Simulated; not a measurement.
Values are calculated unless marked as measured or tabulated.
The iron ion Fe3+, configuration [Ne] 3s2 3p5.5 3d5 4d0.5 (fractional occupations, a model configuration).

Level of theory: scalar-relativistic Kohn-Sham, PBE, spin-polarised, spherical densities, point nucleus; open shells are filled with parallel spins first (a radial shooting solver on a logarithmic mesh with Libxc functionals).

Energy parts (hartree):
part                       energy
total                 -1269.06683
kinetic                1284.38250
electron-nucleus      -2998.55346
Hartree                 499.70538
exchange-correlation    -54.60125

Orbitals (lengths in bohr, moments of r in powers of bohr; r(max) is where P^2 peaks):
| orbital | occ. | eigenvalue (hartree) | r(max) | <r^2> |
|---|---|---|---|---|
| 1s up | 1 | -258.8944 | 0.03827 | 0.004596 |
| 1s down | 1 | -258.8861 | 0.03826 | 0.004595 |
| 2s up | 1 | -31.81927 | 0.2224 | 0.08428 |
| 2s down | 1 | -31.70895 | 0.2222 | 0.08385 |
| 2p up | 3 | -27.35683 | 0.1799 | 0.06832 |
| 2p down | 3 | -27.26827 | 0.1796 | 0.06788 |
| 3s up | 1 | -5.14304 | 0.6970 | 0.7329 |
| 3s down | 1 | -4.87667 | 0.6986 | 0.7431 |
| 3p up | 3 | -3.87920 | 0.7069 | 0.8157 |
| 3p down | 2.5 | -3.61870 | 0.7096 | 0.8344 |
| 3d up | 5 | -1.88285 | 0.6832 | 1.104 |
| 3d down | 0 | -1.63727 | 0.6938 | 1.203 |
| 4d up | 0.5 | -0.61972 | 3.020 | 12.80 |

The highest occupied level is 4d up at -16.863 eV. The configuration is held as typed, so some empty levels lie below it. The density falls to 0.001 e/bohr^3 at r = 3.61 bohr.

The run behind this took 0.14 s on one thread (processor not recorded).
